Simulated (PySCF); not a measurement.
Several structures and their simulated spectra, in scrambled order.

A. `C=C[C@H]1C=C[P@](=C)(C)C=C1`
B. SMILES [C@H]1(F)[Si@H](OC)CC1
C. `CC(c1c(C)cccp1)C`

Spectrum 1. ¹H NMR (300 MHz, computed): δ 9.07 (m, 1H), 7.91 (m, 1H), 7.55 (m, 1H), 3.27 (m, 1H), 2.61 (s, 3H), 1.54 (d, 6H). ¹³C{¹H} NMR (computed): δ 194.1 (C), 163.2 (CH), 143.5 (C), 137.3 (CH), 136.0 (CH), 37.0 (CH), 30.6 (CH3), 25.6 (CH3).

Spectrum 2. ¹H NMR (300 MHz, computed): δ 6.88 (m, 2H), 6.18 (m, 2H), 5.56 (m, 1H), 5.31 (m, 1H), 5.25 (m, 1H), 3.37 (m, 1H), 1.50 (m, 3H), 0.01 (m, 2H). ¹³C{¹H} NMR (computed): δ 152.9 (CH), 147.6 (CH), 136.1 (CH), 121.5 (CH2), 51.5 (CH), 18.9 (CH3), 3.7 (CH2).

Spectrum 3. ¹H NMR (300 MHz, computed): δ 5.46 (m, 1H), 5.42 (m, 1H), 3.88 (s, 3H), 2.60 (m, 1H), 1.96 (m, 1H), 1.24 (m, 1H), 1.03 (m, 1H). ¹³C{¹H} NMR (computed): δ 99.3 (CH), 53.8 (CH3), 26.7 (CH2), 12.0 (CH2).

[PySCF 2.14: geometry from GFN2-xTB; shielding tensors at PBE0/pcSseg-1 (GIAO); no solvent; one averaged value for each set of equivalent atoms; one computed conformer; non-relativistic]

Shifts are taken against calculated references (same method and geometry level): TMS for ¹H, ¹³C. Splittings of carbon signals by F and P are missing where no couplings were computed. Where no couplings were computed, multiplicities follow the n + 1 count of equivalent neighbours, and m marks all less simple cases (inequivalent or close neighbours, rings, F or P nearby). Shifts are as computed. Against solution values, carbons near 30 ppm lie about +3 ppm off and those near 130 ppm about +5 ppm. Of 1211 compounds with measured shifts, 218 miss one by over three times the rms of a fit or turn the order of signals round; such compounds aren't used in these exercises.

Q: Match each spectrum to its structure.

A: 1–C, 2–A, 3–B.

- Spectrum 1 (C): 8 ¹³C signals; δC 137.3 is an aromatic CH; δC 136.0 is an aromatic CH.
- Spectrum 2 (A): 7 ¹³C signals; δC 152.9 is an alkene CH; δC 147.6 is an alkene CH.
- Spectrum 3 (B): 4 ¹³C signals; δC 99.3 is an sp3 CH bonded to F and Si; δC 53.8 is a methyl carbon bonded to O.

Time and hardware: 3 timed runs behind this (PBE0/pcSseg-1 NMR shielding; inputs of 16 to 23 atoms) needed 49 to 64 s of wall time each, on one thread of Arm Neoverse V2 or Intel Xeon at 2.5 GHz (where recorded). Some hosts were shared, so the times are rough.
